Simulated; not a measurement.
Species: Fl. Configuration: [Rn] 5f14 6d10 7s2 7p2 (a chosen configuration; the ground configuration is not known).

All-electron calculation, Dirac Kohn-Sham, PBE, spin-unpolarised, spherical densities, finite nucleus; open shells fill j = l - 1/2 first; Fermi nuclear charge, rms radius 6.1 fm (estimated from 0.836 A^(1/3) + 0.57 fm). Program: a radial shooting solver on a logarithmic mesh with Libxc functionals.

Energy parts (eV):
part                       energy
total                 -1353664.04
kinetic                1973328.11
electron-nucleus      -3786734.91
Hartree                 479598.31
exchange-correlation    -19855.54

Orbitals (lengths in bohr, moments of r in powers of bohr; r(90%) holds 90 % of the orbital's charge):
| orbital | occ. | eigenvalue (eV) | <r^4> | <1/r> | <r^2> | r(90%) |
|---|---|---|---|---|---|---|
| 1s1/2 | 2 | -200917.2 | 5.567e-08 | 194.8 | 0.0001322 | 0.0182 |
| 2s1/2 | 2 | -41181.59 | 6.574e-06 | 52.58 | 0.001869 | 0.0631 |
| 2p1/2 | 2 | -40230.38 | 3.359e-06 | 53.62 | 0.001187 | 0.0528 |
| 2p3/2 | 4 | -28217.14 | 0.00001081 | 29.37 | 0.002335 | 0.0713 |
| 3s1/2 | 2 | -11077.88 | 0.0002384 | 18.30 | 0.01242 | 0.154 |
| 3p1/2 | 2 | -10589.71 | 0.0001901 | 18.45 | 0.01077 | 0.146 |
| 3p3/2 | 4 | -7676.596 | 0.0004403 | 12.00 | 0.01675 | 0.180 |
| 3d3/2 | 4 | -6890.052 | 0.0002636 | 11.90 | 0.01222 | 0.159 |
| 3d5/2 | 6 | -6404.213 | 0.0003246 | 10.98 | 0.01373 | 0.167 |
| 4s1/2 | 2 | -3190.561 | 0.004468 | 7.752 | 0.05586 | 0.319 |
| 4p1/2 | 2 | -2946.373 | 0.004262 | 7.708 | 0.05390 | 0.316 |
| 4p3/2 | 4 | -2111.700 | 0.008739 | 5.523 | 0.07780 | 0.377 |
| 4d3/2 | 4 | -1727.626 | 0.008216 | 5.355 | 0.07358 | 0.373 |
| 4d5/2 | 6 | -1595.580 | 0.009728 | 5.027 | 0.08029 | 0.389 |
| 4f5/2 | 6 | -1092.261 | 0.007841 | 4.816 | 0.06831 | 0.370 |
| 4f7/2 | 8 | -1053.188 | 0.008479 | 4.694 | 0.07124 | 0.377 |
| 5s1/2 | 2 | -840.6288 | 0.06396 | 3.580 | 0.2148 | 0.616 |
| 5p1/2 | 2 | -729.6770 | 0.06903 | 3.488 | 0.2215 | 0.629 |
| 5p3/2 | 4 | -487.8353 | 0.1398 | 2.642 | 0.3156 | 0.750 |
| 5d3/2 | 4 | -325.1310 | 0.1818 | 2.442 | 0.3532 | 0.804 |
| 5d5/2 | 6 | -291.3296 | 0.2169 | 2.306 | 0.3857 | 0.840 |
| 5f5/2 | 6 | -98.3777 | 0.4348 | 1.949 | 0.5151 | 0.999 |
| 5f7/2 | 8 | -91.0080 | 0.4794 | 1.898 | 0.5399 | 1.02 |
| 6s1/2 | 2 | -157.9405 | 1.067 | 1.605 | 0.8746 | 1.24 |
| 6p1/2 | 2 | -116.8088 | 1.390 | 1.497 | 0.9881 | 1.33 |
| 6p3/2 | 4 | -64.2848 | 3.378 | 1.131 | 1.526 | 1.66 |
| 6d3/2 | 4 | -17.0456 | 11.12 | 0.8718 | 2.578 | 2.23 |
| 6d5/2 | 6 | -12.7866 | 15.89 | 0.8031 | 3.030 | 2.43 |
| 7s1/2 | 2 | -13.1880 | 47.71 | 0.5861 | 5.540 | 3.23 |
| 7p1/2 | 2 | -4.9199 | 151.2 | 0.4580 | 9.252 | 4.30 |
| 7p3/2 | 0 | -1.4051 | 1052 | 0.2881 | 23.29 | 6.97 |

The highest occupied level is 7p1/2 at -4.920 eV. Summed over all electrons, <r^2> = 83.73 bohr^2, which gives a Langevin (diamagnetic) susceptibility term of -66.3 x 10^-6 cm^3/mol. The electron density at the nucleus is 4.196e+07 e/bohr^3.

The calculation behind this took 0.21 s of wall time on one thread (processor not recorded).
